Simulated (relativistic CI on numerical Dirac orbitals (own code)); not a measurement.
**What each ingredient does to the levels of Hs35+**

Base calculation: Dirac-Coulomb-Breit CI, separate exchange-only KLI orbitals for each configuration, a model potential for QED, unscaled Slater integrals.

CI space (outside the closed core [Kr] 4d10 4f14): 5s2 5p6 5d5, 5s2 5p6 5d4 5f, 5s2 5p5 5d6, 5s2 5p6 5d3 5f 6s, 5s2 5p6 5d4 6p, 5s2 5p6 5d3 6s 6p, 5s2 5p6 5d3 6s2, 5s2 5p6 5d2 5f 6s2, 5s2 5p6 5d2 6s2 6p, 5p6 5d7, 5p5 5d8. Double excitations out of closed p, d and f shells are left out; levels of such configurations are missing from the list, as are those of other unlisted configurations, and high levels can miss mixing partners.

The lowest level and the first level of each name with at least 55 % of one term (blank where a level has no safe partner in the second run):

```tsv
Level	Base (cm⁻¹)	Shift (cm⁻¹)
5s2 5p6 5d5 2D_5/2	0	0
5s2 5p6 5d5 2D_3/2	330695	-35
5s2 5p6 5d5 4G_9/2	488666	-100
5s2 5p6 5d5 4D_1/2	497960	-98
5s2 5p6 5d5 2I_13/2	501013	-99
5s2 5p6 5d5 2G_7/2	528533	-94
5s2 5p6 5d5 4F_5/2	530398	-90
5s2 5p6 5d5 2P_3/2	609104	-77
5s2 5p5 5d6 4H°_13/2	1692779	-1725
```

At this charge energies of transitions that change n are usually good to better than 1 %, and those within a shell (Δn = 0) to a few per cent. Terms inside the open d or f shell come out 10 to 20 % too wide with unscaled integrals.

**Question.** One thing was changed in a second run, which moved the levels as shown. Which?
A. Breit term removed
B. one mean potential for all configurations
C. QED terms removed
D. configuration mixing switched off

**Answer.** B. One mean potential for all configurations. One potential for all configurations removes the relaxation of the orbitals, which moves whole configurations and changes the integrals a little.

LS names give the leading component of a level, which can be under half, so a name can repeat, a term be missing and a line seem to break the LS rules.

Timing: of two timed runs behind this, the shorter took 0.54 s of wall time and the longer 1 s, on one thread of Intel Xeon 6975P-C (Granite Rapids). The hosts were shared with other jobs, which can slow a run.
